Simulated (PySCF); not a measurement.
A side-by-side comparison of computed properties.

First species: 3,5-difluoropyridine, C5H3F2N.
InChI=1S/C5H3F2N/c6-4-1-5(7)3-8-2-4/h1-3H

Second species: 2,5-difluoropyridine, C5H3F2N.
Numbering: `[F:1][c:2]1[cH:3][cH:4][c:5]([F:6])[n:7][cH:8]1` (hydrogens: H9 on C3; H10 on C4; H11 on C8)

Geometry (PBE0-D3(BJ)/def2-TZVP, Å), atoms numbered from 1 in this order:
```
atom  x, y, z in Å
F1    -2.1479   -0.1409    1.4353
C2    -1.0591   -0.1378    0.6632
C3    -0.1703    0.9202    0.7282
C4     0.9415    0.8788   -0.0898
C5     1.0781   -0.2283   -0.9149
F6     2.1397   -0.2903   -1.7150
N7     0.2453   -1.2285   -0.9821
C8    -0.8276   -1.1919   -0.1961
H9    -0.3548    1.7475    1.4021
H10    1.6814    1.6678   -0.0987
H11   -1.5236   -2.0226   -0.2490
```

Levels: B97-2/pcSseg-2 for dipole moment, HOMO energy, LUMO energy and HOMO–LUMO gap; PBE0-D3(BJ)/def2-TZVP for rotational constant A and rotational constant C. Geometries: PBE0-D3(BJ)/def2-TZVP. Each species is one conformer at its optimised geometry, gas phase, non-relativistic unless stated. Electronic properties by PySCF.

Values for the first species:

| Item | Value |
| --- | --- |
| Dipole moment | 0.92 D |
| HOMO energy | -7.49 eV |
| LUMO energy | -1.40 eV |
| HOMO–LUMO gap | 6.09 eV |
| Rotational constant A | 3.901 GHz |
| Rotational constant C | 1.231 GHz |

Estimate the same properties for the second species, and the change in each.

```tsv
property	first	second	second less first
dipole moment	0.92 D	2.36 D	+1.44 D
HOMO energy	-7.49 eV	-7.40 eV	+0.09 eV
LUMO energy	-1.40 eV	-1.51 eV	-0.11 eV
HOMO–LUMO gap	6.09 eV	5.89 eV	-0.20 eV
rotational constant A	3.901 GHz	5.916 GHz	+2.015 GHz
rotational constant C	1.231 GHz	1.190 GHz	-0.041 GHz
```

On the first: Point group C2v permits a dipole; with 0.92 D the species has a pure rotational spectrum. In atomic units the dipole is 0.36 e·bohr (1 au = 2.5417 D). Geometry: PBE0-D3(BJ)/def2-TZVP; no solvent, vibrations or thermal averaging.

On the second: A dipole of 2.36 D is allowed in Cs, and pure rotational transitions are dipole-allowed. In atomic units the dipole is 0.93 e·bohr (1 au = 2.5417 D). Isolated species at its PBE0-D3(BJ)/def2-TZVP geometry, gas phase.

Wall time of the runs with 11 atoms in the input: B97-2/pcSseg-2 NMR shielding (2 runs), 47 to 49 s each; PBE0-D3(BJ)/def2-TZVP geometry optimisation (2 runs), 4.1 to 4.4 min each. They ran on one thread of Arm Neoverse V1. Each time covers all that its run computed. The hosts were shared, so the times are rough.
